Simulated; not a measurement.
Results at the PBE0-D4/def2-TZVP geometry: LUMO energy (PBE0/def2-TZVPP) -0.72 eV; LUMO energy (B3LYP/def2-TZVPP) -0.88 eV; HOMO–LUMO gap (PBE0/def2-TZVPP) 6.56 eV.

Each molecule was computed in one conformer, which needn't be the lowest.

**Question.** Which molecule gave them?
A. `C[SiH](S)[SiH2]Cl`
B. `N[C@@H]1N[Si@@H](O)S1`
C. `C/[C]([GeH3])=C\F`
D. `F[CH]1[NH][Al]1[SH]`

**Answer.** A. The others give `F[CH]1[NH][Al]1[SH]`: -1.29, -1.53, 5.54; `N[C@@H]1N[Si@@H](O)S1`: 0.16, -0.11, 6.92; `C/[C]([GeH3])=C\F`: 0.19, -0.05, 7.56.

B3LYP here is the variant with VWN-RPA as its local correlation; programs differ in this.

Wall time of a run on species here: PBE0-D4/def2-TZVP vibrational analysis, 2.4 min. It ran on 2 threads of AMD EPYC 7B13. Shared host; development build.
